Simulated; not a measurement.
Polarisability of the radon ion Rn2+, [Hg] 6p4, at imaginary frequency. Method: scalar-relativistic Kohn-Sham, exchange-only LDA, spin-polarised, spherical densities, finite nucleus; open shells are filled with parallel spins first (spin-orbit coupling, left out, can overturn this in heavy ions); Fermi nuclear charge, rms radius 5.6915 fm; computed with a radial shooting solver on a logarithmic mesh with Libxc functionals. Response by self-consistent Sternheimer equations with the Hartree and adiabatic exchange-only LDA kernel, the relativistic mass of each level held fixed and spin-orbit coupling left out.

w (hartree),alpha1(iw) (bohr^3)
0.00266,15.87
0.0143,15.87
0.0360,15.82
0.0697,15.68
0.118,15.34
0.186,14.63
0.280,13.36
0.413,11.38
0.605,8.849
0.892,6.214
1.35,3.965
2.12,2.304
3.59,1.158
6.94,0.4392
17.5,0.1037

Static values: alpha1 = 15.87 bohr^3 (2.352 angstrom^3; uncoupled 26.25). C6 = 137.3, triple-dipole C9 = 1536 atomic units. One-pole (London) frequency 4 C6 / (3 alpha1^2) = 0.726 hartree, against 0.842 for minus the highest occupied eigenvalue.

The calculation behind this took 2.7 s of wall time on one thread (processor not recorded).
